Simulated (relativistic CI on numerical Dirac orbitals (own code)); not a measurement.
**Slater and spin-orbit integrals, Rn L**

These numbers are calculated, not measured: Dirac-Coulomb-Breit CI, separate exchange-only KLI orbitals for each configuration, model QED, unscaled Slater integrals (own radial code, finite nucleus).

Slater integrals F^k, G^k are unscaled and averaged over j, outside the closed core [Ar] 3d10; ζ comes from projecting the Hamiltonian with its Breit term on Σ l·s of the shell.

- 4s²4p⁶4d: ζ(4d) = 137840 cm⁻¹; <r>(4d) = 0.3335, <r^2>(4d) = 0.1273 (bohr units).
- 4s²4p⁶4f: ζ(4f) = 27492 cm⁻¹; <r>(4f) = 0.3064, <r^2>(4f) = 0.1058 (bohr units).
- 4s²4p⁵4d²: ζ(4p) = 1.1091e+06, F^2(4d,4d) = 299020, F^4(4d,4d) = 203920, F^2(4p,4d) = 298150, G^1(4p,4d) = 366650, G^3(4p,4d) = 235650, ζ(4d) = 137390 cm⁻¹; <r>(4p) = 0.3351, <r^2>(4p) = 0.1274, <r>(4d) = 0.3336, <r^2>(4d) = 0.1273 (bohr units).

(1) Give the Racah parameters of the d shell in 4s²4p⁵4d².

Averages of the first 10 configurations, taken without configuration mixing, which lowers the lowest level and can move excited configurations by several eV; other configurations of the list can lie among them:

| Configuration | Parity | States | Average energy above the lowest level (eV) |
| --- | --- | --- | --- |
| 4s²4p⁶4d | even | 10 | 27.9 |
| 4s²4p⁶4f | odd | 14 | 296.9 |
| 4s²4p⁵4d² | odd | 270 | 329.0 |
| 4s²4p⁵4d4f | even | 840 | 595.0 |
| 4s4p⁶4d² | even | 90 | 615.8 |
| 4s4p⁶4d4f | odd | 280 | 882.2 |
| 4s²4p⁶5s | even | 2 | 817.2 |
| 4s²4p⁶5p | odd | 6 | 942.9 |
| 4p⁶4d³ | even | 120 | 1209.4 |
| 4p⁵4d⁴ | odd | 1260 | 1506.5 |

## Answers

(1) B = F²/49 − 5F⁴/441 = 3790 cm⁻¹ and C = 35F⁴/441 = 16184 cm⁻¹.

Timing: the calculation behind this needed 2.6 s on one thread of Arm Neoverse N1. The host was shared, so the time is rough.
